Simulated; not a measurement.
Input file for In(H)(Me)2(SH2) (C₂H₉InS), SMILES S.[CH3][InH][CH3] (of its parts, which are bonded in the computed structure), neutral, multiplicity 1, PBE0-D3(BJ)/def2-SVP.

Input:
```yaml
crystal:
  periodic: [false, false, false]
  atoms:
    - {symbol: In, position_ang: [-0.08878681, -0.37314668, -0.43399095]}
    - {symbol: H, position_ang: [-1.19884897, -1.60794324, 0.10258277]}
    - {symbol: C, position_ang: [2.07330943, -0.75007586, -0.05940554]}
    - {symbol: H, position_ang: [2.26261976, -1.28392133, 0.87368855]}
    - {symbol: H, position_ang: [2.61053789, 0.20032073, -0.03691947]}
    - {symbol: H, position_ang: [2.48924489, -1.34406984, -0.87195471]}
    - {symbol: C, position_ang: [-0.81471339, 1.24128254, -1.76236153]}
    - {symbol: H, position_ang: [-1.77083861, 1.63320368, -1.41743163]}
    - {symbol: H, position_ang: [-0.93578600, 0.88835249, -2.78611127]}
    - {symbol: H, position_ang: [-0.08107454, 2.04822926, -1.76129087]}
    - {symbol: S, position_ang: [-0.43448949, 0.88604861, 2.07623991]}
    - {symbol: H, position_ang: [-0.50089319, -0.33812659, 2.58664941]}
    - {symbol: H, position_ang: [0.87584831, 0.96412440, 2.28710782]}
basis:
  gaussian:
    orbitals: def2-SVP
hamiltonian:
  xc: pbe0
  dispersion: d3bj
relax: {f_tol: 0.002, max_steps: 200}
```

Program output:

```
[...]
integrals: 0.08 GiB planned
1356 factors; integrals over basis functions are off by at most 3.7e-4 eV
mean field: 0.58 GiB planned
mean field evaluation 160: about -18217.8779 eV, gradient 1.8e-3 eV
mean field -18217.87789969 eV, -669.4946642924 hartree, gradient 1.1e-5 eV, S^2 0.000000; 0 other end points of the search recorded, 0 dependent functions left out
the calculation of the forces begins
reference -18217.87793727 eV, -669.4946656734 hartree; 29, 29 occupied and 88, 88 virtual orbitals, 1356 factors
relax step  24: F+E_penalty+E_count = -18218.11989288 eV  Δ(F+E_penalty+E_count) = -2.701e-5 eV  max|allowed force component| = 1.567e-2 eV/Å  Δτ_max = 0.0234 Å  (22 SCF iters, accepted)
these checks for a lower state are left out or cut short: starts, cluster_reference, orbital_swaps, neighbouring_geometries, increment
integrals: 0.08 GiB planned
1356 factors; integrals over basis functions are off by at most 3.7e-4 eV
mean field: 0.58 GiB planned
mean field -18217.87788172 eV, -669.4946636322 hartree, gradient 7.1e-6 eV, S^2 0.000000; 0 other end points of the search recorded, 0 dependent functions left out
the calculation of the forces begins
reference -18217.87791929 eV, -669.4946650127 hartree; 29, 29 occupied and 88, 88 virtual orbitals, 1356 factors
relax step  25: F+E_penalty+E_count = -18218.11991970 eV  Δ(F+E_penalty+E_count) = -2.682e-5 eV  max|allowed force component| = 2.173e-2 eV/Å  Δτ_max = 0.0241 Å  (28 SCF iters, accepted)
these checks for a lower state are left out or cut short: starts, cluster_reference, orbital_swaps, neighbouring_geometries, increment
integrals: 0.08 GiB planned
1356 factors; integrals over basis functions are off by at most 3.7e-4 eV
mean field: 0.58 GiB planned
mean field -18217.87787365 eV, -669.4946633355 hartree, gradient 2.0e-5 eV, S^2 0.000000; 0 other end points of the search recorded, 0 dependent functions left out
the calculation of the forces begins
reference -18217.87791120 eV, -669.4946647156 hartree; 29, 29 occupied and 88, 88 virtual orbitals, 1356 factors
relax step  26: F+E_penalty+E_count = -18218.11994188 eV  Δ(F+E_penalty+E_count) = -2.218e-5 eV  max|allowed force component| = 2.209e-2 eV/Å  Δτ_max = 0.0171 Å  (22 SCF iters, accepted)
these checks for a lower state are left out or cut short: starts, cluster_reference, orbital_swaps, neighbouring_geometries, increment
integrals: 0.08 GiB planned
1356 factors; integrals over basis functions are off by at most 3.7e-4 eV
mean field: 0.58 GiB planned
mean field -18217.87783487 eV, -669.4946619102 hartree, gradient 7.5e-6 eV, S^2 0.000000; 0 other end points of the search recorded, 0 dependent functions left out
the calculation of the forces begins
reference -18217.87787241 eV, -669.4946632900 hartree; 29, 29 occupied and 88, 88 virtual orbitals, 1356 factors
relax step  27: F+E_penalty+E_count = -18218.11994948 eV  Δ(F+E_penalty+E_count) = -7.601e-6 eV  max|allowed force component| = 1.904e-2 eV/Å  Δτ_max = 0.0218 Å  (28 SCF iters, accepted)
these checks for a lower state are left out or cut short: starts, cluster_reference, orbital_swaps, neighbouring_geometries, increment
integrals: 0.08 GiB planned
1356 factors; integrals over basis functions are off by at most 3.7e-4 eV
mean field: 0.58 GiB planned
mean field -18217.87784407 eV, -669.4946622485 hartree, gradient 7.9e-6 eV, S^2 0.000000; 0 other end points of the search recorded, 0 dependent functions left out
the calculation of the forces begins
reference -18217.87788160 eV, -669.4946636276 hartree; 29, 29 occupied and 88, 88 virtual orbitals, 1356 factors
relax step  28: F+E_penalty+E_count = -18218.11992241 eV  Δ(F+E_penalty+E_count) = +2.707e-5 eV  max|allowed force component| = 4.595e-2 eV/Å  Δτ_max = 0.0330 Å  (27 SCF iters, rejected (line search))
these checks for a lower state are left out or cut short: starts, cluster_reference, orbital_swaps, neighbouring_geometries, increment
integrals: 0.08 GiB planned
1356 factors; integrals over basis functions are off by at most 3.7e-4 eV
mean field: 0.58 GiB planned
mean field evaluation 192: about -18217.8778 eV, gradient 7.2e-4 eV
mean field -18217.87778259 eV, -669.4946599892 hartree, gradient 1.3e-5 eV, S^2 0.000000; 0 other end points of the search recorded, 0 dependent functions left out
the calculation of the forces begins
reference -18217.87782011 eV, -669.4946613681 hartree; 29, 29 occupied and 88, 88 virtual orbitals, 1356 factors
relax step  29: F+E_penalty+E_count = -18218.11995575 eV  Δ(F+E_penalty+E_count) = -6.273e-6 eV  max|allowed force component| = 1.783e-2 eV/Å  Δτ_max = 0.0163 Å  (22 SCF iters, accepted)
these checks for a lower state are left out or cut short: starts, cluster_reference, orbital_swaps, neighbouring_geometries, increment
integrals: 0.08 GiB planned
1356 factors; integrals over basis functions are off by at most 3.7e-4 eV
mean field: 0.58 GiB planned
mean field -18217.87781354 eV, -669.4946611266 hartree, gradient 1.5e-5 eV, S^2 0.000000; 0 other end points of the search recorded, 0 dependent functions left out
the calculation of the forces begins
reference -18217.87785107 eV, -669.4946625057 hartree; 29, 29 occupied and 88, 88 virtual orbitals, 1356 factors
relax step  30: F+E_penalty+E_count = -18218.11997243 eV  Δ(F+E_penalty+E_count) = -1.668e-5 eV  max|allowed force component| = 1.303e-2 eV/Å  Δτ_max = 0.0074 Å  (22 SCF iters, accepted)
these checks for a lower state are left out or cut short: starts, cluster_reference, orbital_swaps, neighbouring_geometries, increment
integrals: 0.08 GiB planned
1356 factors; integrals over basis functions are off by at most 3.7e-4 eV
mean field: 0.58 GiB planned
mean field -18217.87784683 eV, -669.4946623499 hartree, gradient 1.2e-5 eV, S^2 0.000000; 0 other end points of the search recorded, 0 dependent functions left out
the calculation of the forces begins
reference -18217.87788437 eV, -669.4946637293 hartree; 29, 29 occupied and 88, 88 virtual orbitals, 1356 factors
relax step  31: F+E_penalty+E_count = -18218.11998215 eV  Δ(F+E_penalty+E_count) = -9.715e-6 eV  max|allowed force component| = 6.774e-3 eV/Å  Δτ_max = 0.0057 Å  (22 SCF iters, accepted)
these checks for a lower state are left out or cut short: starts, cluster_reference, orbital_swaps, neighbouring_geometries, increment
integrals: 0.08 GiB planned
1356 factors; integrals over basis functions are off by at most 3.7e-4 eV
mean field: 0.58 GiB planned
mean field -18217.87781893 eV, -669.4946613247 hartree, gradient 8.9e-5 eV, S^2 0.000000; 0 other end points of the search recorded, 0 dependent functions left out
the calculation of the forces begins
reference -18217.87785646 eV, -669.4946627038 hartree; 29, 29 occupied and 88, 88 virtual orbitals, 1356 factors
relax step  32: F+E_penalty+E_count = -18218.11998852 eV  Δ(F+E_penalty+E_count) = -6.366e-6 eV  max|allowed force component| = 7.079e-3 eV/Å  Δτ_max = 0.0048 Å  (19 SCF iters, accepted)
these checks for a lower state are left out or cut short: starts, cluster_reference, orbital_swaps, neighbouring_geometries, increment
integrals: 0.08 GiB planned
1356 factors; integrals over basis functions are off by at most 3.7e-4 eV
mean field: 0.58 GiB planned
mean field -18217.87780153 eV, -669.4946606851 hartree, gradient 5.2e-6 eV, S^2 0.000000; 0 other end points of the search recorded, 0 dependent functions left out
the calculation of the forces begins
reference -18217.87783905 eV, -669.4946620641 hartree; 29, 29 occupied and 88, 88 virtual orbitals, 1356 factors
relax step  33: F+E_penalty+E_count = -18218.11999143 eV  Δ(F+E_penalty+E_count) = -2.910e-6 eV  max|allowed force component| = 4.552e-3 eV/Å  Δτ_max = 0.0056 Å  (22 SCF iters, accepted)
these checks for a lower state are left out or cut short: starts, cluster_reference, orbital_swaps, neighbouring_geometries, increment
integrals: 0.08 GiB planned
1356 factors; integrals over basis functions are off by at most 3.7e-4 eV
mean field: 0.58 GiB planned
mean field -18217.87776337 eV, -669.4946592826 hartree, gradient 1.2e-5 eV, S^2 0.000000; 0 other end points of the search recorded, 0 dependent functions left out
the calculation of the forces begins
reference -18217.87780088 eV, -669.4946606614 hartree; 29, 29 occupied and 88, 88 virtual orbitals, 1356 factors
relax step  34: F+E_penalty+E_count = -18218.11999541 eV  Δ(F+E_penalty+E_count) = -3.985e-6 eV  max|allowed force component| = 1.186e-3 eV/Å  Δτ_max = 0.0135 Å  (22 SCF iters, accepted)
these checks for a lower state are left out or cut short: starts, cluster_reference, orbital_swaps, neighbouring_geometries, increment
integrals: 0.08 GiB planned
1356 factors; integrals over basis functions are off by at most 3.7e-4 eV
mean field: 0.58 GiB planned
mean field evaluation 224: about -18217.8537 eV, gradient 3.6e-1 eV
mean field -18217.87773034 eV, -669.4946580689 hartree, gradient 9.1e-6 eV, S^2 0.000000; 0 other end points of the search recorded, 0 dependent functions left out
the calculation of the forces begins
reference -18217.87776785 eV, -669.4946594475 hartree; 29, 29 occupied and 88, 88 virtual orbitals, 1356 factors
relax step  35: F+E_penalty+E_count = -18218.11999703 eV  Δ(F+E_penalty+E_count) = -1.622e-6 eV  max|allowed force component| = 1.659e-3 eV/Å  Δτ_max = 0.0116 Å  (22 SCF iters, accepted)
these checks for a lower state are left out or cut short: starts, cluster_reference, orbital_swaps, neighbouring_geometries, increment
integrals: 0.08 GiB planned
1356 factors; integrals over basis functions are off by at most 3.7e-4 eV
mean field: 0.58 GiB planned
mean field -18217.87772406 eV, -669.4946578381 hartree, gradient 3.6e-5 eV, S^2 0.000000; 0 other end points of the search recorded, 0 dependent functions left out
the calculation of the forces begins
reference -18217.87776157 eV, -669.4946592166 hartree; 29, 29 occupied and 88, 88 virtual orbitals, 1356 factors
relax step  36: F+E_penalty+E_count = -18218.11999733 eV  Δ(F+E_penalty+E_count) = -3.013e-7 eV  max|allowed force component| = 1.681e-3 eV/Å  Δτ_max = 0.0022 Å  (18 SCF iters, accepted)
integrals: 0.08 GiB planned
1356 factors; integrals over basis functions are off by at most 3.7e-4 eV
mean field: 0.58 GiB planned
mean field -18217.87772406 eV, -669.4946578381 hartree, gradient 3.6e-5 eV, S^2 0.000000; 1 other end points of the search recorded, 0 dependent functions left out
the calculation of the forces begins
reference -18217.87776157 eV, -669.4946592166 hartree; 29, 29 occupied and 88, 88 virtual orbitals, 1356 factors
Total energy: -18218.12003485 eV, -669.5035625954 hartree
Atom 0 at    -0.125356    -0.482713    -0.483758 Å, force    -0.000186     0.000271     0.000242 eV/Å
Atom 1 at    -1.252224    -1.774751    -0.149037 Å, force     0.000102     0.000028    -0.000046 eV/Å
Atom 2 at     1.997524    -0.806639    -0.096089 Å, force     0.000523     0.000112    -0.000120 eV/Å
Atom 3 at     2.157867    -1.410850     0.809984 Å, force    -0.000137     0.000175    -0.000319 eV/Å
Atom 4 at     2.532949     0.149267     0.014012 Å, force    -0.000331    -0.000379    -0.000148 eV/Å
Atom 5 at     2.455135    -1.347609    -0.939715 Å, force    -0.000017     0.000026     0.000483 eV/Å
Atom 6 at    -0.739153     1.232386    -1.673304 Å, force     0.000458    -0.000537    -0.000459 eV/Å
Atom 7 at    -1.754790     1.557701    -1.403384 Å, force    -0.000285     0.000219     0.000146 eV/Å
Atom 8 at    -0.745022     0.964792    -2.741759 Å, force    -0.000065     0.000231     0.000165 eV/Å
Atom 9 at    -0.047158     2.077882    -1.542012 Å, force    -0.000076    -0.000021     0.000123 eV/Å
Atom 10 at    -0.557139     0.798922     2.095003 Å, force     0.001681    -0.000783     0.000726 eV/Å
Atom 11 at    -0.065935    -0.238786     2.806410 Å, force    -0.000429     0.001620    -0.000885 eV/Å
Atom 12 at     0.629432     1.444675     2.100452 Å, force    -0.001238    -0.000963     0.000093 eV/Å
Dipole moment:     0.226877     0.220726     0.495711 e Å
```

The calculation finished and met its thresholds.

Cost: about 3.0 core-minutes (a rough figure).
